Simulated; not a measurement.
A set of 12 reactions (redistribution), with CCSD(T)/CBS values in kJ/mol:

```json
{"reaction": "`CO[SiH2][NH][GeH3]` + `[CH3][Ge]([OH])([F])[Cl]` → `C[SiH2][NH][GeH3]` + `C[O][Ge]([OH])([F])[Cl]`", "ΔE": "79.5"}
{"reaction": "`Cl[BH][ZnH]` + `C[Se]CO` → `C[Se]BCl` + `O[CH2][ZnH]`", "ΔE": "-86.8"}
{"reaction": "`[F][In]([F])[SiH3]` + `C=C([SiH3])NC` → `C[NH][In]([F])[F]` + `C=C([SiH3])[SiH3]`", "ΔE": "6.3"}
{"reaction": "`BS` + `C[O][Ge][SH]` → `COBS` + `[SH][GeH]`", "ΔE": "-34.8"}
{"reaction": "`B[SiH](C)Cl` + `[CH3][AlH][SiH3]` → `B[SiH](C)C` + `[SiH3][AlH][Cl]`", "ΔE": "-66.6"}
{"reaction": "`F[SiH](F)[AlH2]` + `[OH][Ga]([OH])[CH2]F` → `FC[SiH](F)[AlH2]` + `[OH][Ga]([OH])[F]`", "ΔE": "69.5"}
{"reaction": "`O[SiH2][SiH2]P` + `FCC[SiH3]` → `O[SiH2]CC[SiH3]` + `F[SiH2]P`", "ΔE": "-204.9"}
{"reaction": "`OCBBr` + `B[Se]C=C` → `BBBr` + `C=C[Se]CO`", "ΔE": "146.2"}
{"reaction": "`B[SiH](C)CF` + `[OH][GaH][F]` → `C[SiH2]CF` + `[BH2][Ga]([OH])[F]`", "ΔE": "-27.0"}
{"reaction": "`FC[NH][AlH][SH]` + `[AlH2][S][SiH3]` → `[SiH3][S][AlH][SH]` + `FC[NH][AlH2]`", "ΔE": "-2.3"}
{"reaction": "`C[O][In]([OH])[OH]` + `O[SiH](Br)O[SiH3]` → `[OH][In]([OH])[Br]` + `CO[SiH](O)O[SiH3]`", "ΔE": "-125.7"}
{"reaction": "`Cl[SiH2]Cl` + `[CH3][In]([OH])[Br]` → `Cl[SiH2]Br` + `[CH3][In]([OH])[Cl]`", "ΔE": "29.6"}
```

Gas-phase electronic energies from the program, PBE0-D4/def2-TZVP geometries. CCSD(T)/CBS adds triple-zeta CCSD(T) − MP2 to the extrapolated MP2 energy (def2 sets, frozen cores). This one scheme is used for every species. DFT in def2-TZVPP. B3LYP here is the variant with VWN-RPA as its local correlation; programs differ in this. def2 core potentials past Kr. For Br, Ga, Ge, In, Se outer-core shells are correlated without core-valence functions, which leaves a few kJ/mol of doubt a bond. Scalar relativity is left out up to krypton. One conformer a species, not always the lowest.

Q: Give the mean, mean absolute and largest difference (level minus CCSD(T)/CBS, kJ/mol) for: PBE-D4, PBE0-D4, B3LYP-D4, ωB97X-V, ωB97M-V, r2SCAN, B3LYP, HF/def2-TZVPP, MP2/def2-TZVPP, CCSD/def2-TZVPP, HF/def2-QZVPP, SCS-MP2/def2-QZVPP, HF/CBS(def2), MP2/CBS(def2). (Best estimate.)

A: The calculation gave: 
| level | mean | mean absolute | largest |
| --- | --- | --- | --- |
| PBE-D4 | 5.1 | 8.8 | 32.7 |
| PBE0-D4 | 3.1 | 6.6 | 28.2 |
| B3LYP-D4 | 1.8 | 4.6 | 19.9 |
| ωB97X-V | 1.3 | 5.0 | 14.1 |
| ωB97M-V | 0.9 | 3.3 | 14.5 |
| r2SCAN | 2.1 | 5.4 | 24.3 |
| B3LYP | 2.0 | 5.6 | 21.2 |
| HF/def2-TZVPP | -3.7 | 9.0 | -33.0 |
| MP2/def2-TZVPP | -1.6 | 3.4 | -11.0 |
| CCSD/def2-TZVPP | -1.3 | 3.6 | -8.8 |
| HF/def2-QZVPP | -4.0 | 8.8 | -33.2 |
| SCS-MP2/def2-QZVPP | -1.8 | 2.4 | -8.9 |
| HF/CBS(def2) | -4.1 | 8.8 | -33.2 |
| MP2/CBS(def2) | -0.8 | 3.9 | -15.5 |

The largest T1 diagnostic in the set is 0.017, for `C[O][In]([OH])[OH]` (customary mark 0.02).

CCSD(T)/CBS is a level of theory with its own doubt, and the functionals carry their triple-zeta basis error, so these figures describe this set and don't rank the functionals.

Wall times of runs on species here (4 to 15 atoms): PBE-D4/def2-TZVPP single point (48 runs), 0.66 to 16 s each on 2 to 4 threads, plus one NVIDIA H100 GPU for 3 of the runs; B3LYP-D4/def2-TZVPP single point (48 runs), 0.75 to 15 s each on 2 to 4 threads, plus one NVIDIA H100 GPU for 3 of the runs; B97M-V/def2-TZVPP single point (36 runs), 1.9 to 28 s each on 2 to 4 threads, plus one NVIDIA H100 GPU for one of the runs; CCSD(T)/def2-QZVPP single point (4 runs), 8.5 to 65 s each on 2 threads, plus one NVIDIA H100 GPU for 2 of the runs; PBE0-D4/def2-TZVP relaxation (48 runs), 4.1 s to 4.6 min each on 2 to 4 threads, plus one NVIDIA H100 GPU for 8 of the runs; PBE0-D4/def2-TZVP vibrational analysis (36 runs), 8 s to 8.1 min each on 2 to 4 threads, plus one NVIDIA H100 GPU for 3 of the runs. They ran on various AMD EPYC, Arm Neoverse and Intel Xeon processors (where recorded). Some hosts and some GPUs were shared, so the times are rough. The program was a development build.
